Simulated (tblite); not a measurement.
Species: C4H9FP2.
Cartesian coordinates in Å at the GFN2-xTB level; atoms count from 1:
```xyz
16
C4H9FP2 angstrom
C     -1.6996   -1.4122    0.1283
P     -0.3181   -0.3286   -0.4544
C     -1.1724    1.3012   -0.2999
C      0.6395   -0.2665    1.1487
P      1.9517    1.0510    1.0893
C      2.8520    0.4223   -0.1697
F      3.9604    1.0431   -0.6030
H     -2.1207   -1.0517    1.0660
H     -1.3298   -2.4272    0.2600
H     -2.4757   -1.4267   -0.6347
H     -1.9182    1.3825   -1.0886
H     -0.4418    2.0985   -0.4309
H     -1.6546    1.4048    0.6713
H     -0.0360   -0.0551    1.9824
H      1.1040   -1.2410    1.3182
H      2.6515   -0.4856   -0.7268
```

Computed values, GFN2-xTB/tblite, gas phase, harmonic and unscaled. Against measured fundamentals such values can be off by several per cent, at times by over 20. One conformer, not necessarily the lowest.

Harmonic wavenumbers (cm⁻¹): 40.1, 63.3, 110.6, 159.7, 192.8, 207.8, 221.7, 244.1, 280.3, 309.3, 401.0, 639.5, 675.7, 710.4, 728.9, 745.4, 752.2, 819.6, 856.6, 892.7, 927.8, 958.8, 1035.9, 1122.8, 1151.6, 1302.3, 1318.4, 1321.1, 1404.1, 1433.9, 1443.8, 1448.2, 1457.5, 2931.0, 2944.1, 2984.0, 2988.9, 3002.8, 3010.7, 3011.6, 3016.1, 3017.9.

A = 3488, B = 850.9, C = 840.2 MHz; mass 138.016 u (most abundant isotopes); point group C1, symmetry number 1.

Problem. What is the zero-point energy?

Solution. ½Σν̃ = 26142 cm⁻¹ = 312.73 kJ/mol.

Problem. Entropy at 273.15 K, 1 bar (ideal gas, RRHO, classical rotation)?

Solution. Translation 168.49, rotation 121.27, vibration 115.81: S = 405.6 J/(mol K).

Problem. And Cp and H(273.15 K) − H(0)?

Solution. Cp = 146.14 J/(mol K), of which vibrations give 112.88 (their classical limit is 42 R = 349.2); H(273.15 K) − H(0) = 25.56 kJ/mol without the zero-point energy, 16.48 from vibrations.

Problem. Which modes carry the vibrational entropy at 273.15 K?

Solution. 40.1 cm⁻¹: 21.26; 63.3 cm⁻¹: 17.48; 110.6 cm⁻¹: 12.92; 159.7 cm⁻¹: 9.99; 192.8 cm⁻¹: 8.53; 207.8 cm⁻¹: 7.97 J/(mol K); the other 36 give 37.65 together.

Problem. How do the functions run with temperature in this model?

Solution. 
```csv
T (K),S (J/(mol K)),Cp (J/(mol K)),H − H(0) (kJ/mol),G − H(0) (kJ/mol),ln q(vib)
50,247.8,55.6,2.13,-10.26,0.62
100,295.0,82.6,5.61,-23.88,1.89
298.15,418.7,154.9,29.33,-95.52,7.33
373.15,456.2,179.7,41.89,-128.35,9.27
500,513.9,214.7,67.01,-189.95,12.42
750,610.7,262.2,127.08,-330.95,18.18
1000,690.7,293.7,196.82,-493.92,23.36
```

q(vib) and H(0) count from the zero-point level.

Problem. What must be added to the electronic energy to get the Gibbs energy at 273.15 K and 1 bar?

Solution. ZPE + [H(273.15 K) − H(0)] − T·S = 312.73 + 25.56 − 110.78 = 227.51 kJ/mol.

Problem. Blend soft modes into free rotors: weight 1/[1 + (100 cm⁻¹/ν̃)⁴] for the oscillator and the rest for a rotor with moment μB/(μ + B), μ = h/(8π²ν), B = 10⁻⁴⁴ kg m². What vibrational entropy results?

Solution. 106.04 J/(mol K) in place of 115.81, which changes −T·S at 273.15 K by +2.67 kJ/mol.

Hindered rotation and anharmonicity are outside this model. Other conformers, if any are populated, would add a mixing term that is left out. The structure is chiral; the term R ln 2 for an equal mix with its mirror image is left out.

The GFN2-xTB harmonic vibrations run behind this (16 atoms in its input) took 0.48 s of wall time on one thread of AMD EPYC 9R14. The host was shared with other jobs.
